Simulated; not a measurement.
Species: diaminoborinic acid, sum formula H$_{5}$BN$_{2}$O, charge 0, multiplicity 1. SMILES: NB(N)O

Atoms: N1, B2, N3, O4, H5, H6, H7, H8, H9. Bonds: N1-B2, N1-H5, N1-H6, B2-N3, B2-O4, N3-H7, N3-H8, O4-H9.

Optimised bond lengths (Å) and angles (degrees) at several levels: SVWN5/def2-TZVP with the program; r2SCAN/def2-TZVP with the program; B3LYP-D3(BJ)/def2-TZVP with the program.

```
coordinate  SVWN5/def2-TZVP  r2SCAN/def2-TZVP  B3LYP-D3(BJ)/def2-TZVP
----------  ---------------  ----------------  ----------------------
N1-B2                     …             1.418                   1.418
N1-H5                     …             1.004                   1.004
N1-H6                     …             1.003                   1.003
B2-N3                     …             1.425                   1.425
B2-O4                     …             1.387                   1.388
O4-H9                     …             0.960                   0.959
B2-N1-H5                  …             121.1                   121.1
B2-N1-H6                  …             124.5                   124.4
H5-N1-H6                  …             114.4                   114.4
N1-B2-N3                  …             121.8                   121.8
N1-B2-O4                  …             116.3                   116.3
```

### Question
Some entries are withheld; supply them.

### Answer

- N1-B2, SVWN5/def2-TZVP: 1.411
- N1-H5, SVWN5/def2-TZVP: 1.014
- N1-H6, SVWN5/def2-TZVP: 1.012
- B2-N3, SVWN5/def2-TZVP: 1.418
- B2-O4, SVWN5/def2-TZVP: 1.380
- O4-H9, SVWN5/def2-TZVP: 0.969
- B2-N1-H5, SVWN5/def2-TZVP: 120.5
- B2-N1-H6, SVWN5/def2-TZVP: 124.7
- H5-N1-H6, SVWN5/def2-TZVP: 114.8
- N1-B2-N3, SVWN5/def2-TZVP: 122.0
- N1-B2-O4, SVWN5/def2-TZVP: 116.0
